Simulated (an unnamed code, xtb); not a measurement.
## Ranking isomers of C3H7N3OSi

4 gas-phase structures of C3H7N3OSi, from a drawn sample of its isomers (lower ones may exist). Each was relaxed with GFN2-xTB; where two conformers were screened, the lower at r2SCAN-D4/def2-SVP is listed:

A. `COc1ncnn1[SiH3]`, a singlet
B. `C[SiH2]Oc1ncn[nH]1`, a singlet
C. `N#C[Si]1(O)NCCN1`, a singlet
D. `O[SiH2]Cn1cncn1`, a singlet

Q: Make a reasoned guess at their ranking by r2SCAN-D4/def2-SVP single-point energy.

A: Calculated order at r2SCAN-D4/def2-SVP: C (0.0), B (28.4), D (33.8), A (56.8) kcal/mol.

Energies above the lowest of each column, in kcal/mol; the last columns are at PBE0-D3(BJ)/def2-SVP geometries and were run for some of them only (a dash: not run or not comparable):

| structure | GFN2-xTB | HF/STO-3G | r2SCAN-D4/def2-SVP | PBE0-D3(BJ)/def2-SVP | CCSD(T)/def2-SVP + ΔMP2/def2-TZVPP |
| --- | --- | --- | --- | --- | --- |
| C | 18.7 | 0.0 | 0.0 | 0.0 | 0.0 |
| B | 0.0 | 30.8 | 28.4 | 27.7 | 50.7 |
| D | 3.0 | 51.3 | 33.8 | 32.5 | 51.3 |
| A | 10.9 | 36.2 | 56.8 | – | – |

CCSD(T)/def2-SVP + ΔMP2/def2-TZVPP puts C lowest of those it was run on; GFN2-xTB picks B. Flexible structures stand in one conformer each, not always the lowest. Frequencies (GFN2-xTB) were run for B, C, D alone. The ΔMP2 step shifts differences by up to 12.2 kcal/mol, which makes them less sure. ΔMP2 is the change of the MP2 energy from the smaller to the larger basis.

Over these structures GFN2-xTB departs from r2SCAN-D4/def2-SVP by 20.1 kcal/mol on average once a common shift is removed. The r2SCAN-D4/def2-SVP energy: about 1.3 s on a shared host (unnamed code).

Hardware for the timed runs behind this: 4 threads of Intel Xeon Platinum 8375C (Ice Lake). The machines were shared, and the unnamed code was a development build.
